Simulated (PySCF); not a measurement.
Geometry:
| atom | x (Å) | y (Å) | z (Å) |
| --- | --- | --- | --- |
| B1 | 0.174 | -0.345 | -1.475 |
| O2 | 0.174 | -0.299 | 0.159 |
| C3 | -1.103 | -0.454 | 0.802 |
| C4 | 0.972 | 0.726 | 0.774 |
| H5 | -1.594 | -1.310 | 0.331 |
| H6 | -1.698 | 0.460 | 0.657 |
| H7 | -0.918 | -0.647 | 1.866 |
| H8 | 0.491 | 1.704 | 0.625 |
| H9 | 1.063 | 0.483 | 1.840 |
| H10 | 1.950 | 0.704 | 0.286 |
| Cl11 | 1.922 | -0.371 | -1.960 |
| Cl12 | -0.709 | 1.175 | -1.969 |
| Cl13 | -0.694 | -1.878 | -1.913 |

Computed data (PySCF 2.14.0 with density-fitted response routines): PBE0-D3(BJ)/def2-SVP structure, shieldings: GIAO PBE0/pcSseg-1. Averaged over atoms made equivalent by symmetry, fast rotation or ring inversion, one conformer, isolated molecule, relativity neglected.

Shifts are taken against calculated references (same method and geometry level): $^{13}$C and $^{1}$H against TMS; BF3·OEt2 for $^{11}$B; $^{17}$O against H2O; $^{35}$Cl vs HCl.

```csv
atoms,nucleus,count,Hirshfeld charge,δ (ppm)
C3/C4,$^{13}$C,2,-0.02,62.1
B1,$^{11}$B,1,0.13,15.7
Cl11/Cl12/Cl13,$^{35}$Cl,3,-0.14,?
H5/H6/H7/H8/H9/H10,$^{1}$H,6,0.05,?
O2,$^{17}$O,1,0.00,58.1
```

Question: Fill in the missing shifts.

Answer: 
- H5/H6/H7/H8/H9/H10: 3.85 ppm, hydrogen on a carbon bonded to O
- Cl11/Cl12/Cl13: 121 ppm, chlorine bonded to B

Shifts are as computed. Against solution values, carbons near 30 ppm lie about +2 ppm off and those near 130 ppm about +5 ppm. Of 1211 compounds with measured shifts, 218 miss one by over three times the rms of a fit or turn the order of signals round; such compounds aren't used in these exercises. The averaged H atoms aren't alike in the static structure (σ from 26 to 28 ppm); the average presumes fast exchange among these sites. Experimental scales use liquid or dissolved standards, which lie at an offset from isolated H2O (liquid H2O: subtract about 36 ppm).

Run time: the PBE0/pcSseg-1 NMR shielding run behind this (13 atoms in its input) took 58 s (wall time) on one thread of AMD EPYC, with a peak memory of 1 GiB. The host was shared, so the time is rough.
